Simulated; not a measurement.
Reactions of `[BH2][GaH][F]`.

Computed with an electronic-structure code on PBE0-D4/def2-TZVP structures; ΔE is electronic, products minus reactants. CCSD(T)/CBS is the MP2 limit (def2-TZVPP, def2-QZVPP) plus CCSD(T) − MP2 in def2-TZVPP, frozen cores. This one scheme is used for every species. Functionals use def2-TZVPP. def2 core potentials past Kr. For Br, Ga, Ge, Te outer-core shells are correlated without core-valence functions, which leaves a few kJ/mol of doubt a bond. Scalar relativity is left out up to krypton. Each species was taken in one conformer, which may not be the lowest. Close contacts that the SMILES don't draw, and that count in the energies: S···Ga 2.77 Å in `[F][GaH][CH2]S`; O···B 1.68 Å in `BCO`; H···Al 1.99 Å in `B[NH][AlH][Cl]`.

```
                                                                     reaction  ωB97X-V (kcal/mol)  CCSD(T)/CBS(def2) (kcal/mol)
                    `[BH2][GaH][F]` + `SC[TeH]` → `[F][GaH][CH2]S` + `B[TeH]`               -28.9                         -30.4
                                 `[BH2][GaH][F]` + HBr → `[F][GaH][Br]` + BH₃               -33.0                         -32.7
                             `[BH2][GaH][F]` + `OCS` → `[F][GaH][SH]` + `BCO`               -37.4                         -37.7
                            `[BH2][GaH][F]` + `CCO` → `[BH2][GaH][O]CC` + H–F                 9.1                           5.9
               `[BH2][GaH][F]` + `BB1OC1F` → `[BH2][Ga]([BH2])[F]` + `FC1BO1`                 4.4                           2.7
`[BH2][GaH][F]` + `[SiH3][NH][AlH][Cl]` → `B[NH][AlH][Cl]` + `[F][GaH][SiH3]`               -24.6                         -24.5
       `[BH2][GaH][F]` + `O[SiH2][AlH2]` → `[BH2][GaH][OH]` + `F[SiH2][AlH2]`                -1.1                          -2.8
                  `[BH2][GaH][F]` + `CC1C=C1` → `[BH2][GaH][CH3]` + `FC1C=C1`                28.8                          29.4
      `[BH2][GaH][F]` + `O[CH](Cl)[GeH3]` → `B[CH](O)[GeH3]` + `[F][GaH][Cl]`               -46.4                         -47.3
                             `[BH2][GaH][F]` + `N=CO` → `BOC=N` + `[F][GaH2]`               -29.8                         -29.4
```

Largest T1 diagnostic: 0.016, for `BB1OC1F`.

Wall-clock times of runs on species here (2 to 13 atoms): PBE0-D4/def2-TZVPP single point (31 runs), 0.15 to 5.5 s each on 2 to 4 threads, plus one NVIDIA H100 GPU for one of the runs; CCSD(T)/def2-QZVPP single point (8 runs), 0.75 s to 9.2 min each on 2 threads, plus one NVIDIA H100 GPU for 3 of the runs; PBE0-D4/def2-TZVP relaxation (31 runs), 0.76 to 67 s each on 2 to 4 threads, plus one NVIDIA H100 GPU for one of the runs; PBE0-D4/def2-TZVP vibrational analysis (30 runs), 1.2 s to 3.2 min each on 2 to 4 threads. They ran on various AMD EPYC, Arm Neoverse and Intel Xeon processors (where recorded). Some hosts and some GPUs were shared, and the program was a development build.
